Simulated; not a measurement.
Gas-phase electronic energies from the program, PBE0-D4/def2-TZVP geometries. CCSD(T)/CBS adds triple-zeta CCSD(T) − MP2 to the extrapolated MP2 energy (def2 sets, frozen cores). DFT in def2-TZVPP. B3LYP here is the variant with VWN-RPA as its local correlation; programs differ in this. HSE06 is defined as in plane-wave codes. One conformer a species, not always the lowest.

`C=CB(C)N` → `BNCC=C`  (isomerisation)

`C=CB(C)N`:

Z-matrix (Å, degrees):
```
C
B 1 1.576
H 1 1.095 2 111.1
H 1 1.093 2 113.3 3 121.2
H 1 1.095 2 110.9 3 -117.7
C 2 1.563 1 122.3 3 58.0
N 2 1.399 1 120.0 3 -122.1
C 6 1.332 2 124.0 1 -0.3
H 6 1.092 2 119.1 1 179.7
H 7 1.006 2 123.1 1 -180.0
H 7 1.005 2 123.2 1 0.1
H 8 1.086 6 122.7 2 -180.0
H 8 1.087 6 121.3 2 0.0
```

`BNCC=C`:

Z-matrix (Å, degrees):
```
C
N 1 1.450
C 1 1.495 2 112.1
H 1 1.096 2 110.6 3 122.4
H 1 1.094 2 107.0 3 -120.9
B 2 1.384 1 127.0 3 118.4
H 2 1.009 1 113.2 3 -59.7
C 3 1.325 1 124.2 2 121.5
H 3 1.088 1 115.7 2 -57.7
H 6 1.197 2 118.8 1 -179.1
H 6 1.198 2 118.8 1 0.9
H 8 1.084 3 121.8 1 179.8
H 8 1.086 3 121.3 1 0.3
```

```json
{"level": "LDA (SPW92)", "ΔE (kJ/mol)": "111.0", "difference from CCSD(T)/CBS": "-2.2"}
{"level": "BLYP-D4", "ΔE (kJ/mol)": "109.9", "difference from CCSD(T)/CBS": "-3.3"}
{"level": "r2SCAN-D4", "ΔE (kJ/mol)": "119.1", "difference from CCSD(T)/CBS": "5.9"}
{"level": "B97M-V", "ΔE (kJ/mol)": "124.0", "difference from CCSD(T)/CBS": "10.8"}
{"level": "PBE0-D4", "ΔE (kJ/mol)": "114.0", "difference from CCSD(T)/CBS": "0.8"}
{"level": "B3LYP-D4", "ΔE (kJ/mol)": "111.3", "difference from CCSD(T)/CBS": "-1.9"}
{"level": "r2SCANh-D4", "ΔE (kJ/mol)": "118.9", "difference from CCSD(T)/CBS": "5.7"}
{"level": "HSE06-D4", "ΔE (kJ/mol)": "114.0", "difference from CCSD(T)/CBS": "0.8"}
{"level": "BHLYP-D4", "ΔE (kJ/mol)": "111.8", "difference from CCSD(T)/CBS": "-1.4"}
{"level": "CAM-B3LYP-D4", "ΔE (kJ/mol)": "109.4", "difference from CCSD(T)/CBS": "-3.8"}
{"level": "ωB97X-V", "ΔE (kJ/mol)": "108.3", "difference from CCSD(T)/CBS": "-4.9"}
{"level": "ωB97M-V", "ΔE (kJ/mol)": "113.6", "difference from CCSD(T)/CBS": "0.4"}
{"level": "B2PLYP", "ΔE (kJ/mol)": "111.1", "difference from CCSD(T)/CBS": "-2.1"}
{"level": "PBE", "ΔE (kJ/mol)": "112.0", "difference from CCSD(T)/CBS": "-1.2"}
{"level": "revPBE", "ΔE (kJ/mol)": "111.4", "difference from CCSD(T)/CBS": "-1.8"}
{"level": "BLYP", "ΔE (kJ/mol)": "108.2", "difference from CCSD(T)/CBS": "-5.0"}
{"level": "r2SCAN", "ΔE (kJ/mol)": "118.9", "difference from CCSD(T)/CBS": "5.7"}
{"level": "PBE0", "ΔE (kJ/mol)": "113.2", "difference from CCSD(T)/CBS": "0.0"}
{"level": "B3LYP", "ΔE (kJ/mol)": "109.9", "difference from CCSD(T)/CBS": "-3.3"}
{"level": "r2SCANh", "ΔE (kJ/mol)": "118.6", "difference from CCSD(T)/CBS": "5.4"}
{"level": "r2SCAN0", "ΔE (kJ/mol)": "118.1", "difference from CCSD(T)/CBS": "4.9"}
{"level": "HSE06", "ΔE (kJ/mol)": "113.3", "difference from CCSD(T)/CBS": "0.1"}
{"level": "BHLYP", "ΔE (kJ/mol)": "110.3", "difference from CCSD(T)/CBS": "-2.9"}
{"level": "CAM-B3LYP", "ΔE (kJ/mol)": "108.5", "difference from CCSD(T)/CBS": "-4.7"}
{"level": "LC-ωPBE", "ΔE (kJ/mol)": "111.8", "difference from CCSD(T)/CBS": "-1.4"}
{"level": "RPA@PBE/def2-TZVPP", "ΔE (kJ/mol)": "103.0", "difference from CCSD(T)/CBS": "-10.2"}
{"level": "HF/def2-SVP", "ΔE (kJ/mol)": "101.9", "difference from CCSD(T)/CBS": "-11.3"}
{"level": "MP2/def2-SVP", "ΔE (kJ/mol)": "102.5", "difference from CCSD(T)/CBS": "-10.7"}
{"level": "CCSD(T)/def2-SVP", "ΔE (kJ/mol)": "97.7", "difference from CCSD(T)/CBS": "-15.5"}
{"level": "HF/def2-TZVPP", "ΔE (kJ/mol)": "105.3", "difference from CCSD(T)/CBS": "-7.9"}
{"level": "MP2/def2-TZVPP", "ΔE (kJ/mol)": "114.0", "difference from CCSD(T)/CBS": "0.8"}
{"level": "SCS-MP2/def2-TZVPP", "ΔE (kJ/mol)": "108.0", "difference from CCSD(T)/CBS": "-5.2"}
{"level": "CCSD/def2-TZVPP", "ΔE (kJ/mol)": "110.7", "difference from CCSD(T)/CBS": "-2.5"}
{"level": "CCSD(T)/def2-TZVPP", "ΔE (kJ/mol)": "110.8", "difference from CCSD(T)/CBS": "-2.4"}
{"level": "HF/def2-QZVPP", "ΔE (kJ/mol)": "105.2", "difference from CCSD(T)/CBS": "-8.0"}
{"level": "MP2/def2-QZVPP", "ΔE (kJ/mol)": "115.3", "difference from CCSD(T)/CBS": "2.1"}
{"level": "SCS-MP2/def2-QZVPP", "ΔE (kJ/mol)": "109.4", "difference from CCSD(T)/CBS": "-3.8"}
{"level": "HF/CBS(def2)", "ΔE (kJ/mol)": "105.1", "difference from CCSD(T)/CBS": "-8.1"}
{"level": "MP2/CBS(def2)", "ΔE (kJ/mol)": "116.3", "difference from CCSD(T)/CBS": "3.1"}
{"level": "CCSD/CBS(def2)", "ΔE (kJ/mol)": "113.1", "difference from CCSD(T)/CBS": "-0.1"}
{"level": "CCSD(T)/CBS", "ΔE (kJ/mol)": "113.2", "difference from CCSD(T)/CBS": "0"}
```

Largest T1 diagnostic among the species: 0.012.

At CCSD(T), def2-SVP lies −15.5 kJ/mol from the extrapolated value and def2-TZVPP −2.4 kJ/mol. Leaving LDA and LC-ωPBE aside and taking each functional with its dispersion term where it has one, the values spread over 15.6 kJ/mol, from ωB97X-V to B97M-V.

CCSD(T)/CBS has its own doubt, a few kJ/mol and more with outer-core shells, so smaller differences from it don't rank the levels.

Wall-clock times of runs on species here (13 atoms): BLYP-D4/def2-TZVPP single point (2 runs), 2.1 to 2.2 s each; BHLYP-D4/def2-TZVPP single point (2 runs), 2.8 to 2.9 s each; B3LYP-D4/def2-TZVPP single point (2 runs), 4.5 to 4.6 s each; wB97X-V/def2-TZVPP single point (2 runs), 7.5 s each; PBE0-D4/def2-TZVP relaxation (2 runs), 17 to 20 s each; CCSD(T)/def2-TZVPP single point (2 runs), 2.8 min each. They ran on 4 threads of Arm Neoverse V1. The hosts were shared, so the times are rough. The program was a development build.
